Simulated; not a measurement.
Reactions of C₂H₅F₃OSi, SMILES `C[SiH2]OC(F)(F)F`.

Computed with an electronic-structure code on PBE0-D4/def2-TZVP structures; ΔE is electronic, products minus reactants. CBS: MP2 limit from def2 TZ/QZ plus the TZ coupled-cluster correction, frozen cores. For Se outer-core shells are correlated without core-valence functions, which leaves a few kJ/mol of doubt a bond. Scalar relativity is left out up to krypton. One conformer a species, not always the lowest.

**Question.** Order these by ΔE at CCSD(T)/CBS, lowest first. (Best estimate.)
A. `C[SiH2]OC(F)(F)F` + `CCC[SiH2]O` → `C[SiH2]C[SiH2]O` + `CCOC(F)(F)F`
B. `C[SiH2]OC(F)(F)F` + `C=CCS[SiH3]` → `C[SiH2]S[SiH3]` + `C=CCOC(F)(F)F`
C. `C[SiH2]OC(F)(F)F` + `B[SeH]` → `B[Se][SiH2]C` + `OC(F)(F)F`

**Answer.** C (+32.9 kJ/mol), B (+62.2 kJ/mol), A (+106.2 kJ/mol).

Largest T1 diagnostic: 0.013, for `B[SeH]`.

Wall-clock times of runs on species here: PBE0-D4/def2-TZVP vibrational analysis (5 runs), 31 s to 3.4 min each. They ran on 2 to 4 threads of AMD EPYC 9R45 or Arm Neoverse V2 (where recorded), plus one NVIDIA H100 GPU for one of the runs. Some shared hosts and GPUs; development build.
